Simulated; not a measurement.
Calculated with an electronic-structure code (gas phase, PBE0-D4/def2-TZVP geometries, no zero-point term in ΔE). CCSD(T)/CBS adds triple-zeta CCSD(T) − MP2 to the extrapolated MP2 energy (def2 sets, frozen cores). This one scheme is used for every species. DFT in def2-TZVPP. For Ti outer-core shells are correlated without core-valence functions, which leaves a few kJ/mol of doubt a bond. Scalar relativity is left out up to krypton. Each species was taken in one conformer, which may not be the lowest.

`[CH3][Ti]([OH])([OH])[Cl]` + H₂O → `[OH][Ti]([OH])([OH])[Cl]` + CH₄  (formal hydrolysis of a Ti–C bond)

`[CH3][Ti]([OH])([OH])[Cl]`:

```xyz
10

C     1.433   -0.209   -0.318
Ti   -0.471    0.352    0.201
O    -1.508   -0.238   -1.105
O    -0.783   -0.449    1.758
Cl   -0.446    2.562    0.350
H     1.707    0.265   -1.264
H     2.120    0.110    0.471
H     1.477   -1.297   -0.425
H    -2.130   -0.014   -1.795
H    -1.399   -1.083    2.126
```

H₂O:

```xyz
3

O    -0.213   -0.212    0.247
H    -0.295    0.726    0.063
H     0.508   -0.514   -0.309
```

`[OH][Ti]([OH])([OH])[Cl]`:

Cartesian coordinates in Å:
```
O 0.260 -1.182 -1.206
Ti -0.233 0.062 -0.032
O -0.925 -0.752 1.399
O 1.151 1.062 0.472
Cl -1.734 1.382 -0.997
H 0.289 -1.225 -2.163
H -0.873 -0.506 2.325
H 2.064 1.159 0.201
```

CH₄:

Cartesian coordinates in Å:
```
C 0.000 0.000 0.000
H 0.805 0.136 -0.722
H -0.940 0.339 -0.435
H 0.215 0.579 0.897
H -0.080 -1.055 0.260
```

CCSD(T)/CBS gives -142.0 kJ/mol.

Another level gave -160.0 kJ/mol. Which?
A. B2PLYP/def2-TZVPP
B. SCS-MP2/def2-TZVPP
C. BHLYP/def2-TZVPP
D. BLYP/def2-TZVPP

A. B2PLYP -160.0, SCS-MP2/def2-TZVPP -150.1, BHLYP -155.9, BLYP -165.2 kJ/mol.

What do rigid-rotor, harmonic-oscillator terms from PBE0-D4/def2-TZVP frequencies (298.15 K, 1 bar) make of the CCSD(T)/CBS value? (Best estimate.)

The calculation gave: ΔZPE = +3.6 kJ/mol, ΔH = -140.0 kJ/mol, ΔS = -15 J/(mol·K), ΔG = -135.5 kJ/mol.

Largest T1 diagnostic among the species: 0.024, so the coupled-cluster value is less sure than usual.

The D4 term adds +3.1 kJ/mol with B3LYP and +1.9 kJ/mol with PBE0; it sums over pairs of atoms, weighted by their polarisabilities, and B3LYP, whose exchange is more repulsive, gets the larger term. From PBE to PBE0 (25 % exact exchange), in def2-TZVPP and without D4, ΔE moves by +6.2 kJ/mol.

B3LYP here is the variant with VWN-RPA as its local correlation; programs differ in this.

CCSD(T)/CBS has its own doubt, a few kJ/mol and more with outer-core shells, so smaller differences from it don't rank the levels.

Wall-clock times of runs on species here (3 to 10 atoms): PBE0-D4/def2-TZVPP single point (4 runs), 0.2 to 3.7 s each; PBE0-D4/def2-TZVP relaxation (4 runs), 0.8 to 38 s each; PBE0-D4/def2-TZVP vibrational analysis (4 runs), 0.8 s to 2.4 min each; CCSD(T)/def2-TZVPP single point (4 runs), 0.3 s to 6.5 min each. They ran on 2 to 4 threads of Arm Neoverse V1 or Arm Neoverse V2 (where recorded). Some hosts were shared, so the times are rough. The program was a development build.
